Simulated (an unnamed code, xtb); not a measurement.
One start, two levels: C2H4Ge2, drawn as [GeH3][Ge@SP3]1=[CH][C]1.

```xyz
8

Ge     0.0144    -1.2376     1.1664
C     -0.2717     1.7755    -1.5685
C      1.1382     1.3990    -1.8688
Ge     0.1595     0.4335    -0.4923
H      0.6518    -2.5539     0.6318
H      0.8597    -0.7664     2.3845
H     -1.4576    -1.4829     1.5566
H     -1.0944     2.4327    -1.8098
```
Charge 0, spin multiplicity 1.

With GFN2-xTB as run in xtb 6.7.1 the first stationary point (not proven a minimum (small imaginary modes left: 11i cm⁻¹)) lies 364.9 kJ/mol below the start; it rearranges (lost C2–Ge4); point group C1.

Problem. What does B3LYP (VWN5)/def2-TZVP, restricted as run in the unnamed code give from the same start?

Solution. A different structure: the first stationary point (very flat minimum (lowest mode 16 cm⁻¹; its symmetry is not resolved)) lies 179.9 kJ/mol below the start; the intended bonds are there; point group C1.
Bond lengths (Å): Ge1–Ge4 2.588, Ge1–H5 1.548, Ge1–H6 1.549, Ge1–H7 1.547, C2–C3 1.263, C2–Ge4 2.209, C2–H8 1.070, C3–Ge4 2.057; angles (°): Ge4–Ge1–H5 106.6, Ge4–Ge1–H6 106.1, Ge4–Ge1–H7 122.2, H5–Ge1–H6 106.3, H5–Ge1–H7 107.3, H6–Ge1–H7 107.3, C3–C2–Ge4 66.3, C3–C2–H8 163.1, Ge4–C2–H8 130.6, C2–C3–Ge4 79.5, Ge1–Ge4–C2 80.7, Ge1–Ge4–C3 114.9, C2–Ge4–C3 34.2. B3LYP (VWN5): Another start of this set ends 174.5 kJ/mol lower at this level ([CH3][Ge]1=[Ge]=[CH]1; Cs). Bonds are judged by distance (1.2 times the sum of covalent radii, 1.32 for bridging hydrogen, 1.5 where pieces are held stiffly; atoms across a flat four-ring of two O, N, S or halogen bridges, and doubly bridged s-block atoms, are not joined).
